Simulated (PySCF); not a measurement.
The dipole of `[SiH3]S[SiH2]C1CC1` from its density and from atomic charges.

Coordinates (PBE0-D3(BJ)/def2-SVP, Å) and charges (e) from the PBE0/pcSseg-1 density (PySCF):

```tsv
atom	x	y	z	Mulliken	IAO	Hirshfeld	ESP-fitted
Si1	3.996	0.129	-0.566	+0.4281	+0.5201	+0.2882	+0.3825
S2	2.250	1.049	0.278	-0.5291	-0.4201	-0.1731	-0.3600
Si3	0.758	-0.377	-0.346	+0.6544	+0.6942	+0.3135	+0.2646
C4	-0.893	0.308	0.195	-0.5502	-0.4233	-0.1346	-0.1938
C5	-2.135	0.093	-0.637	-0.2121	-0.2703	-0.0818	-0.3245
C6	-1.998	-0.603	0.675	-0.2111	-0.2703	-0.0819	-0.2791
H7	3.890	0.033	-2.053	-0.0577	-0.1133	-0.0727	-0.0826
H8	4.202	-1.244	-0.014	-0.0600	-0.1137	-0.0726	-0.0818
H9	5.147	1.001	-0.196	-0.0589	-0.0926	-0.0665	-0.0451
H10	1.040	-1.709	0.275	-0.0619	-0.1277	-0.0806	-0.0433
H11	0.825	-0.560	-1.831	-0.0651	-0.1280	-0.0803	-0.0441
H12	-0.828	1.277	0.703	+0.1671	+0.1593	+0.0453	+0.1964
H13	-2.841	0.924	-0.717	+0.1397	+0.1505	+0.0515	+0.1504
H14	-2.048	-0.501	-1.552	+0.1385	+0.1423	+0.0471	+0.1681
H15	-1.816	-1.682	0.674	+0.1386	+0.1424	+0.0471	+0.1513
H16	-2.609	-0.260	1.514	+0.1397	+0.1504	+0.0514	+0.1409
```

Task: What dipole does each set of charges give (1 e·Å = 4.803 D), and what does the density give?

Result: The full density gives (-1.03, -0.86, -0.44) D, 1.41 D in size; dipole vectors point from the negative to the positive end.

| scheme | μx | μy | μz | size (D) | share of the full size (%) | angle to the full dipole (°) |
| --- | --- | --- | --- | --- | --- | --- |
| Mulliken | 0.24 | -3.12 | -1.87 | 3.64 | 258 | 51 |
| IAO | 0.09 | -1.44 | -0.89 | 1.70 | 120 | 50 |
| Hirshfeld | -0.58 | -0.33 | -0.14 | 0.69 | 49 | 12 |
| ESP-fitted | -1.02 | -0.88 | -0.45 | 1.42 | 100 | 1 |

Task: Which set comes closest?

Result: Length of the difference vector: ESP-fitted 0.02 D, Hirshfeld 0.76 D, IAO 1.34 D, Mulliken 2.96 D. Closest: ESP-fitted. 

Task: What is left for the Hirshfeld atoms' own dipoles?

Result: The Hirshfeld atoms' densities add up to the full density, so μ = Σ q r + Σ (atomic dipoles). The atomic dipoles sum to (-1.03, -0.86, -0.44) − (-0.58, -0.33, -0.14) = (-0.45, -0.53, -0.30) D, 0.76 D in size.

Task: With the origin at the mean of the coordinates, (0.434, -0.133, -0.225) Å, which are the largest single terms, by size, of the Mulliken dipole along the direction of the full one?

Result: S2 +5.59, Si1 -5.44, C5 -1.90, C6 -1.80, H14 +1.63 D; all 16 atoms together +2.31 D. The single terms depend on the origin, their sum doesn't.

Task: Give the size of the full dipole in other units.

Result: 1.41 D = 0.556 au = 0.294 e·Å = 4.71 × 10⁻³⁰ C·m.

The structure is a single PBE0-D3(BJ)/def2-SVP conformer in the gas phase; no vibrational or solvent corrections.

Conformer computed: `[SiH3:1][S:2][SiH2:3][CH:4]1[CH2:5][CH2:6]1`: Si1–S2–Si3–C4 -176°, S2–Si3–C4–C5 145°.

Time and hardware: the PBE0/pcSseg-1 NMR shielding run behind this (16 atoms in its input) took 21 s of wall time on one thread (processor not recorded).
